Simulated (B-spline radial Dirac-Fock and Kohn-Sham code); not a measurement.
## Scattering functions of Rf⁸³⁺

System: the Rf⁸³⁺ ion, configuration 1s2 2s2 2p6 3s2 3p6 3d3 (predicted ground configuration).

These are calculated numbers from a radial finite-basis atomic code; the model is Dirac-Fock orbitals of the configuration average with a finite nucleus. f₀ is the Fourier transform of the spherical electron density, S the Waller-Hartree incoherent function, and s = sin θ/λ. The electron scattering factor follows from the Mott-Bethe formula f_e = 0.023934 Å⁻¹·(Z − f₀)/s².

| s (Å⁻¹) | f₀ | S | f_e (Å) |
| --- | --- | --- | --- |
| 0 | 21.000 | 0.000 | – |
| 0.05 | 20.996 | 0.004 | 794.643 |
| 0.1 | 20.986 | 0.015 | 198.687 |
| 0.15 | 20.968 | 0.033 | 88.324 |
| 0.2 | 20.942 | 0.058 | 49.698 |
| 0.25 | 20.910 | 0.091 | 31.819 |
| 0.3 | 20.871 | 0.131 | 22.107 |
| 0.35 | 20.824 | 0.178 | 16.251 |
| 0.4 | 20.771 | 0.232 | 12.450 |
| 0.45 | 20.711 | 0.292 | 9.844 |
| 0.5 | 20.644 | 0.359 | 7.980 |
| 0.6 | 20.490 | 0.513 | 5.552 |
| 0.7 | 20.310 | 0.691 | 4.088 |
| 0.8 | 20.106 | 0.893 | 3.137 |
| 0.9 | 19.878 | 1.116 | 2.486 |
| 1 | 19.628 | 1.358 | 2.019 |
| 1.1 | 19.357 | 1.618 | 1.674 |
| 1.2 | 19.067 | 1.894 | 1.412 |
| 1.4 | 18.436 | 2.484 | 1.045 |
| 1.6 | 17.748 | 3.113 | 0.806 |
| 1.8 | 17.017 | 3.767 | 0.643 |
| 2 | 16.256 | 4.432 | 0.525 |
| 2.5 | 14.312 | 6.075 | 0.343 |
| 3 | 12.447 | 7.605 | 0.243 |
| 3.5 | 10.786 | 8.970 | 0.182 |
| 4 | 9.393 | 10.161 | 0.142 |
| 5 | 7.413 | 12.072 | 0.092 |
| 6 | 6.244 | 13.494 | 0.065 |

f₀ starts at the number of electrons, 21, and has fallen to half at s ≈ 3.60 Å⁻¹. The sum of ⟨r²⟩ over the electrons is 0.1959 bohr². For an ion f_e diverges as s goes to zero, because of the net charge.
